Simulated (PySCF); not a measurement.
## Finite-field polarisability of F⁻ (fluorine, charge -1)

[Ne], closed-shell 1S. All numbers are calculated (PySCF 2.14, no relativity, point nucleus, in aug-cc-pwCVDZ (5s4p2d, 27 functions)). Frozen: 1s2. Energy changes in a uniform field (μhartree):

```json
{"axis": "x", "F (au)": "0.006", "HF": "-101.154", "MP2": "-121.919", "CCSD": "-117.353", "CCSD(T)": "-120.702"}
{"axis": "x", "F (au)": "0.012", "HF": "-404.924", "MP2": "-488.081", "CCSD": "-469.812", "CCSD(T)": "-483.224"}
```

Task: Derive α along x at CCSD(T) from the two fields.

Result: With ΔE = −αF²/2 − γF⁴/24, α = −(16 ΔE(F) − ΔE(2F))/(6F²) = 6.704 bohr³.

Task: And the mean polarisability at each level?

Result: HF 5.618, MP2 6.771, CCSD 6.518, CCSD(T) 6.704 bohr³.

The polarisability of an anion needs two sets of diffuse s and p functions; this basis lacks them, so these values show the method and not the converged property.

A double-zeta set is small for polarisabilities.
